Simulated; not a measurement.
The numbers below are computed, except where a source is named.
Ionisation of No2+, [Rn] 5f14, to No3+, [Rn] 5f13, under several functionals. Scalar-relativistic Kohn-Sham, spin-polarised, spherical densities, finite nucleus; open shells are filled with parallel spins first (spin-orbit coupling, left out, can overturn this in heavy ions); a radial shooting solver on a logarithmic mesh with Libxc functionals.

| functional | E(No2+) (hartree) | Exc (hartree) | IE (eV) | -e(HOMO) (eV) | <r> HOMO (bohr) | IE error (eV) |
|---|---|---|---|---|---|---|
| PW91 | -36543.5677 | -573.8569 | 28.661 | 21.027 | 1.047 | +2.861 |
| RPBE | -36541.8875 | -572.2285 | 28.512 | 20.878 | 1.047 | +2.712 |
| PBEsol | -36532.5721 | -562.9852 | 28.609 | 20.969 | 1.047 | +2.809 |
| LDA (Slater exchange, VWN5 correlation) | -36523.5592 | -554.0755 | 28.871 | 21.229 | 1.048 | +3.071 |
| Wu-Cohen GGA | -36538.8210 | -569.1373 | 28.609 | 20.970 | 1.047 | +2.809 |
| AM05 | -36524.5533 | -555.1110 | 28.614 | 20.964 | 1.047 | +2.814 |

NIST Atomic Spectra Database: 25.8 eV (semi-empirical). Closest: RPBE. The Delta-SCF values span 0.36 eV, the total energies 20.01 hartree. The highest occupied level is 5f. Open shells are spherical and high-spin; term and fine-structure splittings are not resolved. Spin-orbit splitting is averaged out at the scalar-relativistic level.

Run times: 12 timed runs behind this took 0.43 to 0.48 s of wall time each (median 0.45 s), on one thread of Arm Neoverse N1. The hosts were shared, so the times are rough.
